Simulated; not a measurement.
Species: Rn+. Configuration: [Xe] 4f14 5d9 6s2 6p6 (not the ground configuration).

All-electron calculation, Dirac Kohn-Sham, PBE, spin-unpolarised, spherical densities, finite nucleus; open shells are shared between the two j in proportion to 2j + 1; Fermi nuclear charge, rms radius 5.6915 fm. Program: a radial shooting solver on a logarithmic mesh with Libxc functionals.

Energy parts (eV):
part                       energy
total                  -642462.03
kinetic                 761062.99
electron-nucleus      -1635423.23
Hartree                 243424.37
exchange-correlation    -11526.17

Orbitals (lengths in bohr, moments of r in powers of bohr; r(max) is where P^2 peaks):
| orbital | occ. | eigenvalue (eV) | <r^4> | <r> | r(max) | <r^2> | small-component weight |
|---|---|---|---|---|---|---|---|
| 1s1/2 | 2 | -98371.71 | 2.787e-07 | 0.01505 | 0.009127 | 0.0003154 | 1.09e-01 |
| 2s1/2 | 2 | -17910.94 | 0.00003909 | 0.06253 | 0.05366 | 0.004698 | 2.53e-02 |
| 2p1/2 | 2 | -17242.91 | 0.00002275 | 0.05103 | 0.03889 | 0.003278 | 2.55e-02 |
| 2p3/2 | 4 | -14492.50 | 0.00003891 | 0.06045 | 0.04708 | 0.004452 | 2.21e-02 |
| 3s1/2 | 2 | -4404.429 | 0.001400 | 0.1626 | 0.1511 | 0.03039 | 8.60e-03 |
| 3p1/2 | 2 | -4099.138 | 0.001201 | 0.1532 | 0.1403 | 0.02747 | 8.56e-03 |
| 3p3/2 | 4 | -3477.056 | 0.001780 | 0.1703 | 0.1568 | 0.03371 | 7.57e-03 |
| 3d3/2 | 4 | -2977.957 | 0.001149 | 0.1475 | 0.1212 | 0.02553 | 7.46e-03 |
| 3d5/2 | 6 | -2847.695 | 0.001290 | 0.1526 | 0.1257 | 0.02721 | 7.20e-03 |
| 4s1/2 | 2 | -1062.181 | 0.02967 | 0.3565 | 0.3380 | 0.1436 | 3.03e-03 |
| 4p1/2 | 2 | -927.1852 | 0.03080 | 0.3563 | 0.3347 | 0.1446 | 2.93e-03 |
| 4p3/2 | 4 | -770.8003 | 0.04449 | 0.3915 | 0.3674 | 0.1741 | 2.55e-03 |
| 4d3/2 | 4 | -551.4759 | 0.04921 | 0.3923 | 0.3569 | 0.1776 | 2.34e-03 |
| 4d5/2 | 6 | -522.3311 | 0.05472 | 0.4033 | 0.3666 | 0.1874 | 2.25e-03 |
| 4f5/2 | 6 | -236.0441 | 0.06975 | 0.4041 | 0.3186 | 0.1934 | 1.90e-03 |
| 4f7/2 | 8 | -228.9961 | 0.07366 | 0.4099 | 0.3230 | 0.1988 | 1.86e-03 |
| 5s1/2 | 2 | -216.1927 | 0.6156 | 0.7677 | 0.7203 | 0.6593 | 8.88e-04 |
| 5p1/2 | 2 | -167.0499 | 0.7804 | 0.8083 | 0.7480 | 0.7344 | 8.00e-04 |
| 5p3/2 | 4 | -134.0034 | 1.152 | 0.8904 | 0.8208 | 0.8909 | 6.78e-04 |
| 5d3/2 | 3.6 | -62.9497 | 2.408 | 1.042 | 0.9148 | 1.239 | 4.97e-04 |
| 5d5/2 | 5.4 | -58.3686 | 2.737 | 1.074 | 0.9407 | 1.319 | 4.70e-04 |
| 6s1/2 | 2 | -32.6881 | 19.32 | 1.799 | 1.617 | 3.628 | 1.85e-04 |
| 6p1/2 | 2 | -20.3894 | 36.76 | 2.082 | 1.816 | 4.898 | 1.36e-04 |
| 6p3/2 | 4 | -16.0314 | 60.65 | 2.353 | 2.037 | 6.265 | 1.06e-04 |

The highest occupied level is 6p3/2 at -16.031 eV. The density falls to 0.001 e/bohr^3 at r = 4.25 bohr. The electron density at the nucleus is 3.76e+06 e/bohr^3. Summed over all electrons, <r^2> = 66.45 bohr^2, which gives a Langevin (diamagnetic) susceptibility term of -52.6 x 10^-6 cm^3/mol.

The calculation behind this needed 0.2 s on one thread (processor not recorded).
